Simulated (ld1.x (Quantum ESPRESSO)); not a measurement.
Plane-wave convergence, PAW potential for titanium (Ti)

titanium, PAW, made with ld1.x (Quantum ESPRESSO) 7.5 (PBE, scalar-relativistic). Core [Ne] 3s2, reference 3p6 3d2 4s2 4p0. Waves: 4s (bound): rcut 3.25, rcutus 3.65 bohr; 4s channel at 1.25 Ry: rcut 3.25, rcutus 3.65 bohr; 3p (bound): rcut 1.70, rcutus 2.15 bohr; 4p (bound, empty): rcut 1.70, rcutus 2.15 bohr; 3d (bound): rcut 2.00, rcutus 2.75 bohr; 3d channel at 2.8 Ry: rcut 2.00, rcutus 2.75 bohr; 4f channel at 0.1 Ry: rcut 1.95, rcutus 2.70 bohr; 4f channel at 0.55 Ry: rcut 1.95, rcutus 2.70 bohr. Local part: all-electron potential smoothed inside 3.60 bohr (lloc = -1). Core correction: a·sin(br)/r model core inside 1.80 bohr. Augmentation charge: PSQ, inside the norm-conserving radii.

The pseudo-atom Hamiltonian at the reference potential is diagonalised in spherical Bessel functions j_l(qr) that vanish at 20 bohr, with q² up to the cutoff. All-electron valence levels (Ry): 4s -0.3283, 3p -2.8562, 4p -0.1078, 3d -0.3130.

Q: How do the lowest levels (Ry) of each channel move with the cutoff, and are there ghosts?

A:

```csv
cutoff (Ry),s #1,p #1,p #2,d #1,d #2,f #1,f #2,Σ f·Δε (mRy)
8,-0.3282,-2.7695,-0.0607,-0.2557,0.0500,0.1040,0.2209,634.7
12,-0.3282,-2.8420,-0.0668,-0.3119,0.0500,0.1040,0.2208,87.2
18,-0.3282,-2.8556,-0.0778,-0.3128,0.0499,0.1040,0.2208,4.4
21,-0.3282,-2.8558,-0.0870,-0.3130,0.0499,0.1040,0.2208,2.5
30,-0.3282,-2.8561,-0.1070,-0.3130,0.0499,0.1040,0.2208,0.5
40,-0.3282,-2.8562,-0.1073,-0.3130,0.0499,0.1040,0.2208,0.2
400,-0.3282,-2.8562,-0.1077,-0.3130,0.0499,0.1040,0.2208,0.0
```

Result: no extra level below or beside the all-electron valence levels (s, p, d, f tested); 10 mRy is reached at 18 Ry and 1 mRy at 30 Ry.

Test run stopped at test 3 of 7 (negative rho), 2 before it not solved.

Cost: the run behind this took 3.2 s of wall time on one thread (processor not recorded).
